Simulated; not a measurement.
Species: No LVIII. Configuration: [Kr] 4d9.

Calculated with a radial shooting solver on a logarithmic mesh with Libxc functionals: Dirac Kohn-Sham, PBE, spin-unpolarised, spherical densities, point nucleus; open shells are shared between the two j in proportion to 2j + 1.

Energy parts (hartree):
total: -34375.1355
kinetic: 46051.8815
electron-nucleus: -86765.1508
Hartree: 6792.9390
exchange-correlation: -454.8051

Orbitals (lengths in bohr, moments of r in powers of bohr; <r^-3> diverges for s and p1/2; r(90%) holds 90 % of the orbital's charge):
orbital  occ.  eigenvalue (hartree)      <r>  r(90%)  <r^-3>  small-component weight
1s1/2       2             -5625.080  0.01157  0.0217       -                1.64e-01
2s1/2       2             -1184.744  0.04770  0.0762       -                3.95e-02
2p1/2       2             -1148.903  0.03802  0.0654       -                3.96e-02
2p3/2       4             -909.9794  0.04973  0.0810   51770                3.18e-02
3s1/2       2             -389.5557   0.1242   0.184       -                1.39e-02
3p1/2       2             -373.7641   0.1159   0.176       -                1.39e-02
3p3/2       4             -316.1389   0.1360   0.204   13790                1.16e-02
3d3/2       4             -293.0696   0.1166   0.181    2470                1.15e-02
3d5/2       6             -282.1567   0.1223   0.188    1780                1.10e-02
4s1/2       2             -174.6673   0.2540   0.362       -                6.00e-03
4p1/2       2             -167.5331   0.2492   0.359       -                5.90e-03
4p3/2       4             -148.8926   0.2801   0.401    4661                5.14e-03
4d3/2     3.6             -138.4431   0.2676   0.391   837.1                4.95e-03
4d5/2     5.4             -134.9034   0.2757   0.402   590.7                4.78e-03

The highest occupied level is 4d5/2 at -3670.9 eV. For comparison, the ionisation energy in NIST's Atomic Spectra Database is 3705 eV (theoretical). In exact Kohn-Sham theory the highest level is minus the ionisation energy, but local and semilocal functionals leave it too shallow, through self-interaction and a potential that decays too fast; potentials with the right tail come closer. Summed over all electrons, <r^2> = 1.753 bohr^2, which gives a Langevin (diamagnetic) susceptibility term of -1.39 x 10^-6 cm^3/mol. The density falls to 0.001 e/bohr^3 at r = 0.79 bohr.

Run on one thread of a shared host, so times are rough (Arm Neoverse N1): 0.15 s of CPU time, 0.15 s wall, 15 iterations on 2476 mesh points.

Beside tabulated values, note that spin-unpolarised runs miss the spin-polarisation part of the exchange energy of open shells.
